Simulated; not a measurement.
Tl IV, 78 electrons, occupied as [Kr] 4d10 4f14 5p6 5d10 6d2 (not the ground configuration).

All-electron calculation, Dirac Kohn-Sham, PBE, spin-unpolarised, spherical densities, finite nucleus; open shells fill j = l - 1/2 first; Fermi nuclear charge, rms radius 5.4759 fm. Program: a radial shooting solver on a logarithmic mesh with Libxc functionals.

Energy parts (hartree):
part                       energy
total                 -20270.1204
kinetic                23463.3423
electron-nucleus      -51048.9153
Hartree                 7695.0806
exchange-correlation    -379.6280

Orbitals (lengths in bohr, moments of r in powers of bohr; <r^-3> diverges for s and p1/2):
1s1/2: occ. 2; eigenvalue (hartree) -3141.769; <r> 0.01632; <1/r> 99.36
2s1/2: occ. 2; eigenvalue (hartree) -560.6556; <r> 0.06808; <1/r> 24.52
2p1/2: occ. 2; eigenvalue (hartree) -538.4686; <r> 0.05589; <1/r> 24.49
2p3/2: occ. 4; eigenvalue (hartree) -462.5577; <r> 0.06468; <1/r> 19.69; <r^-3> 22400
3s1/2: occ. 2; eigenvalue (hartree) -135.3783; <r> 0.1770; <1/r> 8.998
3p1/2: occ. 2; eigenvalue (hartree) -125.3242; <r> 0.1674; <1/r> 8.913
3p3/2: occ. 4; eigenvalue (hartree) -108.4481; <r> 0.1835; <1/r> 7.659; <r^-3> 5262
3d3/2: occ. 4; eigenvalue (hartree) -91.78203; <r> 0.1595; <1/r> 7.558; <r^-3> 922.0
3d5/2: occ. 6; eigenvalue (hartree) -88.17753; <r> 0.1644; <1/r> 7.276; <r^-3> 756.7
4s1/2: occ. 2; eigenvalue (hartree) -31.80728; <r> 0.3915; <1/r> 3.817
4p1/2: occ. 2; eigenvalue (hartree) -27.46543; <r> 0.3930; <1/r> 3.709
4p3/2: occ. 4; eigenvalue (hartree) -23.35989; <r> 0.4271; <1/r> 3.276; <r^-3> 1286
4d3/2: occ. 4; eigenvalue (hartree) -16.25399; <r> 0.4328; <1/r> 3.078; <r^-3> 203.8
4d5/2: occ. 6; eigenvalue (hartree) -15.48688; <r> 0.4438; <1/r> 2.979; <r^-3> 163.4
4f5/2: occ. 6; eigenvalue (hartree) -6.30911; <r> 0.4617; <1/r> 2.635; <r^-3> 35.48
4f7/2: occ. 8; eigenvalue (hartree) -6.13877; <r> 0.4679; <1/r> 2.597; <r^-3> 33.66
5p1/2: occ. 2; eigenvalue (hartree) -5.20394; <r> 0.9229; <1/r> 1.478
5p3/2: occ. 4; eigenvalue (hartree) -4.41770; <r> 1.007; <1/r> 1.324; <r^-3> 244.0
5d3/2: occ. 4; eigenvalue (hartree) -2.30993; <r> 1.221; <1/r> 1.072; <r^-3> 27.56
5d5/2: occ. 6; eigenvalue (hartree) -2.20816; <r> 1.255; <1/r> 1.038; <r^-3> 21.79
6d3/2: occ. 2; eigenvalue (hartree) -0.68482; <r> 3.367; <1/r> 0.3741; <r^-3> 3.396
6d5/2: occ. 0; eigenvalue (hartree) -0.67212; <r> 3.428; <1/r> 0.3675; <r^-3> 2.770

The highest occupied level is 6d3/2 at -18.635 eV. The density falls to 0.001 e/bohr^3 at r = 4.72 bohr.

Cost: the calculation behind this took 0.19 s of wall time on one thread (processor not recorded).
